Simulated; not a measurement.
Program: an electronic-structure code. Geometries: PBE0-D4/def2-TZVP. ΔE: electronic, gas phase. CBS: MP2 limit from def2 TZ/QZ plus the TZ coupled-cluster correction, frozen cores. Functionals use def2-TZVPP. Each species was taken in one conformer, which may not be the lowest.

Reaction (isomerisation): `N=CB[SiH3]` → `B1CN[SiH2]1`

`N=CB[SiH3]`:

```xyz
10

N    -0.890   -2.191   -0.219
C    -1.057   -0.928   -0.140
B     0.081   -0.048   -0.733
Si    1.021    1.372    0.352
H    -1.588   -2.698    0.329
H    -1.886   -0.484    0.432
H     0.450   -0.259   -1.850
H     0.436    1.591    1.703
H     2.450    0.980    0.514
H     0.983    2.665   -0.390
```

`B1CN[SiH2]1`:

```xyz
10

B    -0.697   -1.059   -0.045
C    -0.391    0.119   -1.051
N     0.495    0.911   -0.192
Si    0.508   -0.062    1.235
H    -1.382   -2.019   -0.208
H     0.081   -0.244   -1.980
H    -1.309    0.644   -1.365
H     0.907    1.772   -0.506
H    -0.046    0.569    2.473
H     1.832   -0.630    1.639
```

| species | PBE0-D4 energy (Eh) |
| --- | --- |
| `N=CB[SiH3]` | -410.52357 |
| `B1CN[SiH2]1` | -410.55157 |

(1) Work out ΔE.

Largest T1 diagnostic among the species: 0.013.

Results:

(1) ΔE = (-410.55157) − (-410.52357) = -0.02800 Eh = -17.6 kcal/mol. CCSD(T)/CBS gives -15.1 kcal/mol.

Leaving LDA and LC-ωPBE aside and taking each functional with its dispersion term where it has one, the values, not all of them listed here, spread over 10.1 kcal/mol, from PBE-QIDH to BLYP-D4. LDA lies −8.4 kcal/mol from PBE without D4. From PBE to PBE0 (25 % exact exchange), in def2-TZVPP and without D4, ΔE moves by −3.3 kcal/mol.

Wall-clock times of runs on species here (10 atoms): BLYP-D4/def2-TZVPP single point (2 runs), 2.5 to 4.6 s each; PBE0-D4/def2-TZVPP single point (2 runs), 3.1 to 5.5 s each; PBE0-D4/def2-TZVP relaxation (2 runs), 26 s to 2.4 min each; PBE0-D4/def2-TZVP vibrational analysis (2 runs), 2.4 to 4 min each. They ran on 2 threads of Arm Neoverse N1 or Arm Neoverse V2. The hosts were shared, so the times are rough. The program was a development build.
